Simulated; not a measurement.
Reactions of `C[S][Al]([Cl])[Cl]`.

Gas-phase electronic energies from the program, PBE0-D4/def2-TZVP geometries. CBS: MP2 limit from def2 TZ/QZ plus the TZ coupled-cluster correction, frozen cores. This one scheme is used for every species. Functionals use def2-TZVPP. def2 core potentials past Kr. For Br, I outer-core shells are correlated without core-valence functions, which leaves a few kJ/mol of doubt a bond. Scalar relativity is left out up to krypton. Each species was taken in one conformer, which may not be the lowest.

```tsv
reaction	CCSD(T)/def2-SVP (kJ/mol)	B2PLYP (kJ/mol)	revPBE-D4 (kJ/mol)	LDA (SPW92) (kJ/mol)	CCSD(T)/CBS(def2) (kJ/mol)
`C[S][Al]([Cl])[Cl]` + NH₃ → `[NH2][Al]([Cl])[Cl]` + CH₃SH	9	7	21	14	14
`C[S][Al]([Cl])[Cl]` + HBr → `[Cl][Al]([Cl])[Br]` + CH₃SH	-47	-48	-38	-36	-47
`C[S][Al]([Cl])[Cl]` + CH₄ → `C[S][Al]([CH3])[Cl]` + HCl	162	159	151	144	157
`C[S][Al]([Cl])[Cl]` + H₂ → `C[S][AlH][Cl]` + HCl	133	137	139	130	141
`C[S][Al]([Cl])[Cl]` + HI → `[Cl][Al]([Cl])[I]` + CH₃SH	-36	-38	-31	-29	-40
```

Largest T1 diagnostic: 0.010, for `C[S][AlH][Cl]`.

Wall times of runs on species here (2 to 11 atoms): PBE0-D4/def2-TZVPP single point (13 runs), 0.05 to 17 s each; PBE0-D4/def2-TZVP vibrational analysis (13 runs), 0.15 s to 4.3 min each. They ran on 2 to 4 threads of various AMD EPYC and Intel Xeon processors (where recorded). Some hosts were shared, and the program was a development build.
